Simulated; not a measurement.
Mulliken charges of `C=[N][GeH]1[CH2][O]1` from PBE/def2-TZVPP (PBE0-D4/def2-TZVP geometry).

```
atom   x (Å)   y (Å)   z (Å)  charge (e)
  C1  -1.583   0.872  -0.836      -0.076
  N2  -1.619  -0.126  -0.065      -0.239
 Ge3  -0.040  -1.000   0.313       0.373
  C4   1.518  -0.057   0.840      -0.065
  O5   1.409  -0.308  -0.567      -0.378
  H6  -2.514   1.409  -1.053       0.094
  H7  -0.676   1.255  -1.323       0.090
  H8  -0.173  -2.513   0.225       0.016
  H9   1.420   0.989   1.131       0.091
 H10   2.340  -0.572   1.337       0.093
```

Question: By hand: the dipole of these point charges (1 e Å = 4.8032 D).

Answer: Σ q r = (-0.092, -0.047, 0.368) e Å, of length 0.382 e Å = 1.83 D.

Question: How does the dipole of the full density compare? (Best estimate.)

Answer: Computed: (-0.066, 0.077, 0.142) e Å, 0.84 D; the point charges give 2.18 times that, at 35° from its direction.

Point charges leave out the atoms' own dipoles, such as those of lone pairs, and Mulliken's split depends on the basis, so the two needn't agree.

Wall-clock times of runs on this molecule (10 atoms): PBE0-D4/def2-TZVPP single point, 2 s; PBE0-D4/def2-TZVP relaxation, 28 s. They ran on 4 threads of Intel Xeon Platinum 8488C. The hosts were shared, so the times are rough. The program was a development build.
